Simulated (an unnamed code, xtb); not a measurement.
# Isomers of C5H3F3O in order of energy

4 gas-phase structures of C5H3F3O, from a drawn sample of its isomers (lower ones may exist). Each was relaxed with GFN2-xTB:

A. `Fc1ccc(C(F)F)o1`, a singlet
B. `FC1=COC=C(F)C1F`, a singlet
C. `O=C1CC(F)(F)/C1=C/F`, a singlet
D. `FC(F)(F)c1ccoc1`, a singlet

Question: Which do you expect lowest at r2SCAN-D4/def2-SVP, and how would the others follow?

Answer: Calculated order at r2SCAN-D4/def2-SVP: D (0.0), A (16.0), C (31.5), B (37.6) kcal/mol.

Energies above the lowest of each column, in kcal/mol; the last columns are at PBE-D3(BJ)/def2-SVP geometries and were run for some of them only (a dash: not run or not comparable):

```
structure  GFN2-xTB  HF/STO-3G  r2SCAN-D4/def2-SVP  PBE-D3(BJ)/def2-SVP  CCSD(T)/def2-SVP + ΔMP2/def2-TZVPP
        D       0.0        0.0                 0.0                  0.0                                 0.0
        A       7.0        6.1                16.0                 14.8                                15.3
        C      33.2       30.5                31.5                 29.5                                31.1
        B      24.3       29.9                37.6                    –                                   –
```

Every level run on D puts it lowest or level with the lowest. Flexible structures stand in one conformer each, not always the lowest. Frequencies (GFN2-xTB) were run for A, C, D alone. ΔMP2 is the change of the MP2 energy from the smaller to the larger basis.

Over these structures GFN2-xTB departs from r2SCAN-D4/def2-SVP by 6.0 kcal/mol on average once a common shift is removed. The r2SCAN-D4/def2-SVP energy: about 1.8 s on a shared host (unnamed code).

Hardware for the timed runs behind this: 4 threads of Arm Neoverse V1. The machines were shared with other jobs.
